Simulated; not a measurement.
Input (B97M-V/def2-TZVPD):

Input:
```yaml
crystal:
  periodic: [false, false, false]
  atoms:
    - {symbol: Cd, position_ang: [0.34110285, 0.02362310, 0.39285555]}
    - {symbol: Cl, position_ang: [1.14225306, 0.37527594, -1.98908894]}
    - {symbol: Cl, position_ang: [-2.10536699, -0.44197646, 0.87984973]}
basis:
  gaussian:
    orbitals: def2-TZVPD
hamiltonian:
  xc: {name: B97M-V}
total_charge: -1
magnetization: {spin_polarized: true, initial_magnetization: 1}
output: {forces: true}
```

End of the output:

```
WARN dft: RAYON_NUM_THREADS=1 ignored (pool sized by the plan → 1); use --threads N
Functional definition: B97M-V
integrals: 0.07 GiB planned
929 factors; their error is unknown
mean field: 0.67 GiB planned
mean field evaluation 1: about -29608.1948 eV, gradient 1.2e1 eV
mean field evaluation 2: about -29607.7114 eV, gradient 1.7e1 eV
mean field evaluation 4: about -29608.8500 eV, gradient 8.4e-1 eV
mean field evaluation 8: about -29608.8491 eV, gradient 1.2e-2 eV
mean field evaluation 16: about -29608.8491 eV, gradient 8.9e-6 eV
mean field -29608.84913370 eV, -1088.1051360648 hartree, gradient 3.6e-6 eV, S^2 0.751072; 0 other end points of the search recorded, 0 dependent functions left out
the calculation of the forces begins
reference -29608.84919835 eV, -1088.1051384404 hartree; 28, 27 occupied and 104, 105 virtual orbitals, 929 factors
Total energy: -29608.84919835 eV, -1088.1051384404 hartree
Atom 0 at     0.341103     0.023623     0.392856 Å, force    -0.029798    -0.002064    -0.034319 eV/Å
Atom 1 at     1.142253     0.375276    -1.989089 Å, force    -0.005148    -0.004013     0.034869 eV/Å
Atom 2 at    -2.105367    -0.441976     0.879850 Å, force     0.034946     0.006077    -0.000550 eV/Å
Dipole moment:     0.412941     0.028598     0.475594 e Å
```
